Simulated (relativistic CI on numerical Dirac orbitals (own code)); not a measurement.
# One change at a time: Pa⁷²⁺

Base calculation: Dirac-Coulomb-Breit CI, separate exchange-only KLI orbitals for each configuration, a model potential for QED, unscaled Slater integrals.

Configurations in the expansion (outside the closed core [Ne]): 3s2 3p6 3d, 3s2 3p5 3d2, 3s 3p6 3d2, 3s2 3p6 4s, 3s2 3p6 4p, 3s2 3p6 4d, 3s2 3p5 3d 4s, 3s2 3p6 4f, 3s2 3p5 3d 4p, 3s2 3p5 3d 4d, 3s2 3p5 3d 4f, 3s 3p6 3d 4s, 3p6 3d2 4p, 3s 3p6 3d 4p, 3s2 3p6 5s, 3s2 3p6 5p, 3s 3p6 3d 4d, 3s2 3p6 5d, 3s2 3p6 5f, 3s 3p6 3d 4f, 3s2 3p6 5g, 3p6 3d3, 3p5 3d4, 3p5 3d3 4s, 3p6 3d2 4s, 3p5 3d2 4s2, 3p6 3d2 4d, 3p5 3d3 4d, 3p5 3d2 4s 4d. Double excitations out of closed p, d and f shells are left out; levels of such configurations are missing from the list, as are those of other unlisted configurations, and high levels can miss mixing partners. These lack a partner that the ground configuration has and come out too high: 3s2 3p5 3d 4p, 3s2 3p5 3d 4f.

The lowest level and the first level of each name with at least 55 % of one term (blank where a level has no safe partner in the second run):

| Level | Base (eV) | Shift (eV) |
| --- | --- | --- |
| 3s2 3p6 3d 2D_3/2 | 0.00 | 0.00 |
| 3s2 3p6 3d 2D_5/2 | 202.55 | +0.01 |
| 3s2 3p5 3d2 4D°_1/2 | 339.46 | -0.35 |
| 3s2 3p5 3d2 4G°_9/2 | 532.76 | -0.35 |
| 3s2 3p5 3d2 2H°_11/2 | 546.68 | -0.35 |
| 3s2 3p5 3d2 2G°_9/2 | 570.33 | -0.35 |
| 3s2 3p5 3d2 2F°_5/2 | 603.94 | -0.35 |
| 3s2 3p5 3d2 2P°_1/2 | 611.69 | -0.36 |
| 3s2 3p5 3d2 4G°_11/2 | 734.15 | -0.35 |
| 3s 3p6 3d2 4F_3/2 | 1598.64 | -0.11 |
| 3s 3p6 3d2 4F_7/2 | 1796.77 | -0.12 |
| 3s 3p6 3d2 4P_3/2 | 1810.88 | -0.12 |
| 3s 3p6 3d2 2G_9/2 | 1818.24 | -0.12 |
| 3s 3p6 3d2 2F_5/2 | 1822.65 | -0.12 |

At this charge energies of transitions that change n are usually good to better than 1 %, and those within a shell (Δn = 0) to a few per cent.

Task: One thing was changed in a second run, which moved the levels as shown. Which?
A. configuration mixing switched off
B. Breit term removed
C. one mean potential for all configurations
D. QED terms removed

Result: C. One mean potential for all configurations. One potential for all configurations removes the relaxation of the orbitals, which moves whole configurations and changes the integrals a little.

LS names give the leading component of a level, which can be under half, so a name can repeat, a term be missing and a line seem to break the LS rules.

Of two timed runs behind this, the shorter took 4.4 s of wall time and the longer 5 s, on one thread of Arm Neoverse N1. The hosts were shared with other jobs, which can slow a run.
